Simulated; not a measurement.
Calculated with an electronic-structure code (gas phase, PBE0-D4/def2-TZVP geometries, no zero-point term in ΔE). CBS: MP2 limit from def2 TZ/QZ plus the TZ coupled-cluster correction, frozen cores. DFT in def2-TZVPP. B3LYP here is the variant with VWN-RPA as its local correlation; programs differ in this. For Ge outer-core shells are correlated without core-valence functions, which leaves a few kJ/mol of doubt a bond. Scalar relativity is left out up to krypton. Each species was taken in one conformer, which may not be the lowest.

Consider the redistribution: `C[SiH](O)[O][GeH2][OH]` + disiloxane → `C[SiH](O)O[SiH3]` + `[OH][GeH2][O][SiH3]`.

```tsv
level	ΔE (kcal/mol)
PBE-D4	1.2
B3LYP-D4	1.1
r2SCAN	1.1
CCSD/CBS(def2)	0.7
```

Task: What does CCSD(T)/CBS give? (An estimate is asked.)

Result: the program gave: +1.0 kcal/mol. The listed levels differ from it by 0.2, 0.1, 0.1, -0.3 kcal/mol.

Largest T1 diagnostic among the species: 0.012.

In def2-TZVPP, CCSD(T) changes the Hartree–Fock value by +1.6 kcal/mol (the triples alone add +0.3 kcal/mol) and MP2 changes it by +1.6 kcal/mol. The D4 term adds +0.9 kcal/mol with B3LYP and +0.5 kcal/mol with PBE0; it sums over pairs of atoms, weighted by their polarisabilities, and B3LYP, whose exchange is more repulsive, gets the larger term.

CCSD(T)/CBS has its own doubt, a few kJ/mol and more with outer-core shells, so smaller differences from it don't rank the levels.

Wall times of runs on species here (9 to 14 atoms): PBE-D4/def2-TZVPP single point (4 runs), 1.1 to 2.2 s each on 2 to 4 threads, plus one NVIDIA H100 GPU for 2 of the runs; PBE0-D4/def2-TZVP relaxation (4 runs), 6.5 to 62 s each on 2 to 4 threads, plus one NVIDIA H100 GPU for 2 of the runs. They ran on various AMD EPYC and Arm Neoverse processors. The hosts and some GPUs were shared, and the program was a development build.
